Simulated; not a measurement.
Reactions of C3H9NO (`CNCOC`).

Gas-phase electronic energies from the program, PBE0-D4/def2-TZVP geometries. CCSD(T)/CBS adds triple-zeta CCSD(T) − MP2 to the extrapolated MP2 energy (def2 sets, frozen cores). This one scheme is used for every species. DFT in def2-TZVPP. B3LYP here is the variant with VWN-RPA as its local correlation; programs differ in this. One conformer a species, not always the lowest.

| reaction | CCSD(T)/CBS(def2) (eV) |
| --- | --- |
| `CNCOC` + `[SiH3]N1BC1` → `CB1CN1[SiH3]` + `CNCO` | -0.93 |
| `CNCOC` + NH₃ → `CNCN` + CH₃OH | ? |
| `CNCOC` + `CC(C)N` → `CC(C)(C)N` + `CNCO` | -0.53 |
| `CNCOC` + CH₃SH → `COCSC` + CH₃NH₂ | -0.07 |
| `CNCOC` + CH₃NH₂ → `CNCNC` + CH₃OH | 0.04 |
| `CNCOC` + `CCCCS` → `CCCCSC` + `COCN` | ? |
| `CNCOC` + NH₃ → `COCN` + CH₃NH₂ | 0.16 |
| `CNCOC` + `CO[Si](F)(F)S` → `CO[Si](F)(F)SC` + `COCN` | -0.19 |

Q: Fill in the missing values. (Best estimate.)

A: Computed: `CNCOC` + NH₃ → `CNCN` + CH₃OH: +0.16 eV; `CNCOC` + `CCCCS` → `CCCCSC` + `COCN`: -0.25 eV.

Largest T1 diagnostic: 0.013, for `[SiH3]N1BC1`.

Wall-clock times of runs on species here: PBE0-D4/def2-TZVP vibrational analysis (13 runs), 7.5 s to 5.1 min each. They ran on 2 to 4 threads of various AMD EPYC, Arm Neoverse and Intel Xeon processors (where recorded). Some shared hosts; development build.
